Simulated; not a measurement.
Pa4+, 87 electrons, occupied as [Rn] 5f1. Calculated with a radial shooting solver on a logarithmic mesh with Libxc functionals: scalar-relativistic Kohn-Sham, PBE, spin-unpolarised, spherical densities, point nucleus.

Normalised radial functions P(r) = r R(r), r in bohr:

```
   r/bohr * 5f (the largest magnitude, 0.904, reaches the edge; | marks zero)
  0.00102                             *
 0.001635                             *
   0.0026                             *
 0.004135                             *
 0.006576                             *
  0.01046                             *
  0.01663                             *
  0.02645                             *
  0.04207                             *
  0.06692                             | *
   0.1064                             |    *
   0.1706                             |          *
   0.2714                             |            *
   0.4316                             | *
   0.6864           *                 |
    1.092  *                          |
    1.736         *                   |
    2.761                     *       |
    4.392                            *|
    6.984                             *
```

5f: eigenvalue -37.973 eV, 1 radial node at r = 0.448 bohr, <r> = 1.39 bohr, 90 % of the charge inside 2.17 bohr.

Time and hardware: the run behind this needed 0.29 s (wall time) on one thread of Intel Xeon Platinum 8259CL. The host was shared with other jobs, which can slow a run.
